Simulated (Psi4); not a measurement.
C3H11AlO, triplet, at a GFN2-xTB geometry (such geometries of metal compounds can be far from the true shape) (a higher spin typed on purpose: for a closed-shell molecule this is an excited state); HF/STO-3G run with Psi4 1.11.

Input for Psi4:
```
memory 2 GB

molecule {
0 3
  Al    0.05814872   -0.68859355   -0.14483192
  C     1.27096724    0.87804515   -1.06486518
  H     2.33077306    0.74748280   -0.89608547
  H     0.94765779    1.85868433   -0.73040790
  H     1.03254394    0.73804567   -2.11170529
  C     1.49979497   -0.21781381    1.47134474
  H     1.71703495    0.80833994    1.76291565
  H     2.42058536   -0.72152990    1.19138237
  H     1.04116652   -0.75212693    2.30360716
  C    -1.49003158   -0.30049849   -1.49662563
  H    -1.75923201    0.74068993   -1.72039361
  H    -2.41121023   -0.80993780   -1.18749397
  H    -1.20168616   -0.75521844   -2.44918483
  O    -1.19980081    0.40647946    1.19325913
  H    -1.97186072    0.75902959    0.74104843
  H    -0.98768307    0.92802433    1.97393601
}

set basis sto-3g
set reference uhf

energy('scf')
print_variables()
```

The log (banner, timings and long lists left out):

```
   => Loading Basis Set <=

    Name: STO-3G
    Role: ORBITAL
    Keyword: BASIS

         ---------------------------------------------------------
                                   SCF
               by Justin Turney, Rob Parrish, Andy Simmonett
                          and Daniel G. A. Smith
                              UHF Reference
         ---------------------------------------------------------

  ==> Geometry <==

    Molecular point group: c1
    Full point group: C1

    Geometry (in Angstrom), charge = 0, multiplicity = 3:

       Center              X                  Y                   Z               Mass
    ------------   -----------------  -----------------  -----------------  -----------------
         AL           0.070205349191    -0.642051228010    -0.155550838606    26.981538530000
         C            1.283023869191     0.924587471990    -1.075584098606    12.000000000000
         H            2.342829689191     0.794025121990    -0.906804388606     1.007825032230
         H            0.959714419191     1.905226651990    -0.741126818606     1.007825032230
         H            1.044600569191     0.784587991990    -2.122424208606     1.007825032230
         C            1.511851599191    -0.171271488010     1.460625821394    12.000000000000
         H            1.729091579191     0.854882261990     1.752196731394     1.007825032230
         H            2.432641989191    -0.674987578010     1.180663451394     1.007825032230
         H            1.053223149191    -0.705584608010     2.292888241394     1.007825032230
         C           -1.477974950809    -0.253956168010    -1.507344548606    12.000000000000
         H           -1.747175380809     0.787232251990    -1.731112528606     1.007825032230
         H           -2.399153600809    -0.763395478010    -1.198212888606     1.007825032230
         H           -1.189629530809    -0.708676118010    -2.459903748606     1.007825032230
         O           -1.187744180809     0.453021781990     1.182540211394    15.994914619570
         H           -1.959804090809     0.805571911990     0.730329511394     1.007825032230
         H           -0.975626440809     0.974566651990     1.963217091394     1.007825032230

  Running in c1 symmetry.

  Rotational constants: A =      0.12310  B =      0.09206  C =      0.06740 [cm^-1]
  Rotational constants: A =   3690.37422  B =   2760.00118  C =   2020.52241 [MHz]
  Nuclear repulsion =  231.461850939803867

  Charge       = 0
  Multiplicity = 3
  Electrons    = 50
  Nalpha       = 26
  Nbeta        = 24

  ==> Algorithm <==

  SCF Algorithm Type is DF.
  DIIS enabled.
  MOM disabled.
  Fractional occupation disabled.
  Guess Type is SAD.
  Energy threshold   = 1.00e-06
  Density threshold  = 1.00e-06
  Integral threshold = 1.00e-12

  ==> Primary Basis <==

  Basis Set: STO-3G
    Blend: STO-3G
    Number of shells: 28
    Number of basis functions: 40
    Number of Cartesian functions: 40
    Spherical Harmonics?: true
    Max angular momentum: 1

   => Loading Basis Set <=

    Name: (STO-3G AUX)
    Role: JKFIT
    Keyword: DF_BASIS_SCF

  ==> Integral Setup <==

  SCF_SUBTYPE=INCORE selected. In-core MEM_DF algorithm will be used.
  Using in-core AOs.

  ==> MemDFJK: Density-Fitted J/K Matrices <==

    J tasked:                   Yes
    K tasked:                   Yes
    wK tasked:                   No
    Algorithm:                 Core
    Schwarz Cutoff:           1E-12
    Mask sparsity (%):       1.2500
    Fitting Condition:        1E-10

   => Auxiliary Basis Set <=

  Basis Set: (STO-3G AUX)
    Blend: DEF2-UNIVERSAL-JKFIT
    Number of shells: 204
    Number of basis functions: 628
    Number of Cartesian functions: 735
    Spherical Harmonics?: true
    Max angular momentum: 4

  Minimum eigenvalue in the overlap matrix is 2.3701167952E-01.
  Reciprocal condition number of the overlap matrix is 1.0213035659E-01.
    Using symmetric orthogonalization.

  ==> Pre-Iterations <==

  SCF Guess: Superposition of Atomic Densities via on-the-fly atomic UHF (no occupation information).

   -------------------------
    Irrep   Nso     Nmo
   -------------------------
     A         40      40
   -------------------------
    Total      40      40
   -------------------------

  ==> Iterations <==

                           Total Energy        Delta E     RMS |[F,P]|

   @DF-UHF iter SAD:  -426.32504548068215   -4.26325e+02   0.00000e+00
   @DF-UHF iter   1:  -431.23596859426721   -4.91092e+00   5.84383e-03 DIIS/ADIIS
   @DF-UHF iter   2:  -431.28642085387787   -5.04523e-02   1.76362e-03 DIIS/ADIIS
   @DF-UHF iter   3:  -431.29296963865971   -6.54878e-03   8.04781e-04 DIIS/ADIIS
   @DF-UHF iter   4:  -431.29519201129131   -2.22237e-03   3.20209e-04 DIIS/ADIIS
   @DF-UHF iter   5:  -431.29560710352450   -4.15092e-04   1.19693e-04 DIIS/ADIIS
   @DF-UHF iter   6:  -431.29565809406489   -5.09905e-05   5.05875e-05 DIIS
   @DF-UHF iter   7:  -431.29566872247233   -1.06284e-05   1.74580e-05 DIIS
   @DF-UHF iter   8:  -431.29567053284643   -1.81037e-06   9.17225e-06 DIIS
   @DF-UHF iter   9:  -431.29567135441107   -8.21565e-07   6.21837e-06 DIIS
   @DF-UHF iter  10:  -431.29567178131447   -4.26903e-07   3.53854e-06 DIIS
   @DF-UHF iter  11:  -431.29567198073306   -1.99419e-07   1.20628e-06 DIIS
   @DF-UHF iter  12:  -431.29567199673625   -1.60032e-08   3.33361e-07 DIIS
  Energy and wave function converged.

  ==> Post-Iterations <==

   @Spin Contamination Metric:   5.584830422E-02
   @S^2 Expected:                2.000000000E+00
   @S^2 Observed:                2.055848304E+00
   @S   Expected:                1.000000000E+00
   @S   Observed:                1.000000000E+00

    Orbital Energies [Eh]
    ---------------------

    Alpha Occupied:

       1A    -57.719738     2A    -20.334407     3A    -10.996099
       4A    -10.960826     5A    -10.867481     6A     -4.655622
       7A     -2.886853     8A     -2.874812     9A     -2.870028
      10A     -1.340205    11A     -0.903876    12A     -0.870075
      13A     -0.805184    14A     -0.700007    15A     -0.574411
      16A     -0.523593    17A     -0.520511    18A     -0.494116
      19A     -0.488196    20A     -0.479550    21A     -0.440166
      22A     -0.431140    23A     -0.422415    24A     -0.333149
      25A     -0.294481    26A     -0.104250

    Alpha Virtual:

      27A      0.442854    28A      0.548290    29A      0.589246
      30A      0.640775    31A      0.689331    32A      0.723713
      33A      0.732353    34A      0.740050    35A      0.751421
      36A      0.763233    37A      0.778793    38A      0.796411
      39A      0.805458    40A      0.841323

    Beta Occupied:

       1A    -57.711457     2A    -20.334536     3A    -10.974485
       4A    -10.938506     5A    -10.860806     6A     -4.639571
       7A     -2.870942     8A     -2.866893     9A     -2.856775
      10A     -1.340448    11A     -0.842181    12A     -0.810913
      13A     -0.789984    14A     -0.699571    15A     -0.566981
      16A     -0.506431    17A     -0.505160    18A     -0.480287
      19A     -0.474256    20A     -0.470019    21A     -0.424976
      22A     -0.422080    23A     -0.308392    24A     -0.197586

    Beta Virtual:

      25A      0.173984    26A      0.355394    27A      0.474808
      28A      0.596292    29A      0.635942    30A      0.677108
      31A      0.718710    32A      0.752592    33A      0.756036
      34A      0.767012    35A      0.781586    36A      0.790324
      37A      0.803721    38A      0.809321    39A      0.825377
      40A      0.847783

    Final Occupation by Irrep:
              A
    DOCC [    24 ]
    SOCC [     2 ]
    NA   [    26 ]
    NB   [    24 ]

  @DF-UHF Final Energy:  -431.29567199673625

   => Energetics <=

    Nuclear Repulsion Energy =            231.4618509398038668
    One-Electron Energy =               -1058.7306267041994943
    Two-Electron Energy =                 395.9731037676593814
    Total Energy =                       -431.2956719967362460

  UHF NO Occupations:
  HONO-2 :   24  A 1.9773962
  HONO-1 :   25  A 1.0000000
  HONO-0 :   26  A 1.0000000
  LUNO+0 :   27  A 0.0226038
  LUNO+1 :   28  A 0.0021246
  LUNO+2 :   29  A 0.0007089
  LUNO+3 :   30  A 0.0006631

Computation Completed

Properties will be evaluated at   0.000000,   0.000000,   0.000000 [a0]

Properties computed using the SCF density matrix

 Multipole Moments:

 ------------------------------------------------------------------------------------
     Multipole            Electronic (a.u.)      Nuclear  (a.u.)        Total (a.u.)
 ------------------------------------------------------------------------------------

 L = 1.  Multiply by 2.5417464519 to convert [e a0] to [Debye]
 Dipole X            :         -1.4293837            1.1391865           -0.2901971
 Dipole Y            :         -3.8529129            4.3976124            0.5446995
 Dipole Z            :          2.1431382           -1.0127906            1.1303476
 Magnitude           :                                                    1.2878655

 ------------------------------------------------------------------------------------

  Variable Map:
  ----------------------------------------------------------------------------
  "CURRENT ENERGY"           =>    -431.295671996736
  "CURRENT REFERENCE ENERGY" =>    -431.295671996736
  "DD SOLVATION ENERGY"      =>       0.000000000000
  "HF KINETIC ENERGY"        =>     427.191830144268
  "HF POTENTIAL ENERGY"      =>    -858.487502141005
  "HF TOTAL ENERGY"          =>    -431.295671996736
  "HF VIRIAL RATIO"          =>       2.009606555095
  "NUCLEAR REPULSION ENERGY" =>     231.461850939804
  "ONE-ELECTRON ENERGY"      =>   -1058.730626704199
  "PCM POLARIZATION ENERGY"  =>       0.000000000000
  "PE ENERGY"                =>       0.000000000000
  "SCF ITERATION ENERGY"     =>    -431.295671996736
  "SCF ITERATIONS"           =>      12.000000000000
  "SCF TOTAL ENERGY"         =>    -431.295671996736
  "TWO-ELECTRON ENERGY"      =>     395.973103767659

  Array Variable Map:
  ----------------------------------------------------------------------------
  "CURRENT DIPOLE"           =>      -0.290197128118 ... 1.130347614102 1 by 3
  "SCF DIPOLE"               =>      -0.290197128118 ... 1.130347614102 1 by 3
  "SCF TOTAL ENERGIES"       =>    -426.325045480682 ... -431.295671996736 1 by 13
```
